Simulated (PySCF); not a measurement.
Al2(mu-F)2(Cl)4 (Al2Cl4F2), SMILES [F][Al]([Cl])[Cl].[Cl][Al]([Cl])[F] (of the two monomers; the molecule is their bridged dimer), neutral, multiplicity 1.

Coordinates come from a B3LYP-D3(BJ)/def2-SVP optimisation. The isomer is the one that the SMILES or the coordinates give; other isomers of the formula were not compared.

All values below come from PySCF with TDA-PBE/def2-SVPD.

Vertical excitations.  State labels are in the subgroup D2h.

| state | symmetry | energy (eV) | λ (nm) | f | main pairs |
|---|---|---|---|---|---|
| S1 | B3g | 6.17 | 201 | 0.000 | HOMO→LUMO 100 % |
| S2 | B2u | 6.23 | 199 | 0.012 | HOMO−1→LUMO 99 % |
| S3 | B1g | 6.33 | 196 | 0.000 | HOMO−2→LUMO 100 % |
| S4 | Au | 6.37 | 195 | 0.000 | HOMO−3→LUMO 100 % |
| S5 | B2g | 6.59 | 188 | 0.000 | HOMO−5→LUMO 100 % |
| S6 | B1u | 6.60 | 188 | 0.100 | HOMO−4→LUMO 99 % |
| T1 | B3g | 6.04 | 205 | 0 | HOMO→LUMO 99 % |
| T2 | B2u | 6.10 | 203 | 0 | HOMO−1→LUMO 99 % |
Triplets are in the Tamm–Dancoff approximation.
